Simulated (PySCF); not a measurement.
## One molecule, a ladder of functionals, a line

Molecule: `NCc1ccccc1`, C7H9N.

Atoms are numbered as in `[NH2:1][CH2:2][c:3]1[cH:4][cH:5][cH:6][cH:7][cH:8]1`. Hydrogens are named by the atom that carries them.

GIAO shieldings (ppm, equivalent atoms averaged) in PySCF 2.14 on the PBE0-D3(BJ)/def2-SVP geometry, basis pcSseg-1, gas phase, non-relativistic:

| functional | exact exchange (%) | σ(C2) |
| --- | --- | --- |
| BLYP | 0 | 118.6 |
| PBE | 0 | 124.7 |
| PBE0 | 25 | 132.1 |
| mPW1PW91 | 25 | 131.4 |
| HF | 100 | 145.1 |

(1) Fit each shielding as a line in the percentage of exact exchange.

(2) What does the line predict for B3LYP (20 %), and what does the run give?

Answers

(1) σ(C2) = 123.5 + 0.23 x (rms 2.8 ppm). The functionals also differ in their semilocal parts, which the line can't hold; Hartree–Fock has no correlation at all.

(2) σ(C2): 128.1 predicted, 125.2 computed ppm.

Run times: 6 timed runs behind this (inputs of 17 atoms) needed 9.5 to 30 s of wall time each (median 18 s), on one thread (processor not recorded). For example: HF/pcSseg-1 NMR shielding, 9.5 s; BLYP/pcSseg-1 NMR shielding, 30 s. This isn't a like-for-like benchmark.
